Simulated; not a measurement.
As25+, 8 electrons, occupied as [He] 2s2 2p4 (the NIST ground configuration).

Calculated with a radial shooting solver on a logarithmic mesh with Libxc functionals: Dirac Kohn-Sham, LDA (Slater exchange, VWN5 correlation), spin-unpolarised, spherical densities, finite nucleus; open shells fill j = l - 1/2 first; Fermi nuclear charge, rms radius 4.0968 fm.

Energy parts (hartree):
total: -1746.98615
kinetic: 1795.46642
electron-nucleus: -3720.24269
Hartree: 218.80081
exchange-correlation: -41.01069

Orbitals (lengths in bohr, moments of r in powers of bohr; <r^-3> diverges for s and p1/2):
| orbital | occ. | eigenvalue (hartree) | <r^-3> | small-component weight |
|---|---|---|---|---|
| 1s1/2 | 2 | -481.4952 | - | 1.43e-02 |
| 2s1/2 | 2 | -99.93609 | - | 3.03e-03 |
| 2p1/2 | 2 | -95.43401 | - | 3.00e-03 |
| 2p3/2 | 2 | -93.94369 | 1172 | 2.95e-03 |
| 3s1/2 | 0 | -40.55389 | - | 1.18e-03 |
| 3p1/2 | 0 | -39.10158 | - | 1.16e-03 |
| 3p3/2 | 0 | -38.71473 | 306.3 | 1.14e-03 |

The highest occupied level is 2p3/2 at -2556.3 eV. Summed over all electrons, <r^2> = 0.2311 bohr^2, which gives a Langevin (diamagnetic) susceptibility term of -0.183 x 10^-6 cm^3/mol. The electron density at the nucleus is 3.522e+04 e/bohr^3.

Run on one thread of a shared host, so times are rough (Arm Neoverse N1): 0.06 s of CPU time, 0.06 s wall, 13 iterations on 2189 mesh points.
